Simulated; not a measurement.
Values are calculated unless marked as measured or tabulated.
The californium ion Cf+, configuration [Rn] 5f8 6d2 7s1 (not the ground configuration). Code: a radial shooting solver on a logarithmic mesh with Libxc functionals. Model: scalar-relativistic Kohn-Sham, PBE, spin-unpolarised, spherical densities, point nucleus.

Normalised radial functions P(r) = r R(r), r in bohr:

r	5d	6d
0.001131	0.0001	0.0000
0.001546	0.0001	0.0000
0.002129	0.0003	0.0001
0.002908	0.0006	0.0002
0.003973	0.0014	0.0004
0.005471	0.0032	0.0009
0.007474	0.0072	0.0019
0.01029	0.0161	0.0043
0.01406	0.0343	0.0091
0.01937	0.0716	0.0190
0.02646	0.1387	0.0368
0.03643	0.2510	0.0665
0.04977	0.3968	0.1050
0.06854	0.5254	0.1386
0.09364	0.5010	0.1310
0.129	0.1751	0.0429
0.1762	-0.3832	-0.1051
0.2407	-0.7586	-0.1975
0.3315	-0.4210	-0.0909
0.4528	0.5247	0.1658
0.6236	1.2770	0.3034
0.8519	1.1965	0.1070
1.173	0.6265	-0.2996
1.603	0.1954	-0.6060
2.207	0.0318	-0.6707
3.015	0.0026	-0.5347
4.153	0.0001	-0.3144
5.673	0.0000	-0.1320
7.813	0.0000	-0.0333
10.67	0.0000	-0.0045

5d: eigenvalue -143.63 eV, 2 radial nodes at r = 0.143, 0.385 bohr, <r> = 0.769 bohr, 90 % of the charge inside 1.12 bohr. 6d: eigenvalue -8.909 eV, 3 radial nodes at r = 0.142, 0.373, 0.932 bohr, <r> = 2.61 bohr, 90 % of the charge inside 4.02 bohr.

The calculation behind this took 0.16 s (wall time) on one thread (processor not recorded).
